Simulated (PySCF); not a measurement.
Ligand exchange on a metal centre used in film growth or etching (Hf F-OCH3). Isolated molecules, 0 K electronic values unless said otherwise. One relaxed conformer stands for each flexible species; it need not be the lowest.

The LUMO from two functionals at the same geometries (r2SCAN-D4/def2-SVP), both in PySCF: PBE-D3(BJ)/def2-TZVP and TPSSh-D3(BJ)/def2-TZVP. 

| species | PBE-D3(BJ)/def2-TZVP (eV) | TPSSh-D3(BJ)/def2-TZVP (eV) |
|---|---|---|
| 0 of 4 F replaced by OCH3 ([Hf(F)4]) | -1.65 | -1.13 |
| 1 of 4 F replaced by OCH3 | -1.24 | -0.73 |
| 2 of 4 F replaced by OCH3 ([Hf(F)2(OCH3)2]) | -0.94 | -0.44 |
| 3 of 4 F replaced by OCH3 ([Hf(F)(OCH3)3]) | -0.71 | -0.20 |

Over these rows, drawn at random from the members with no instability flagged (it was tested for open shells, ions and some series alone), PBE minus TPSSh-D3(BJ): mean -0.51 eV, from -0.52 eV to -0.51 eV.
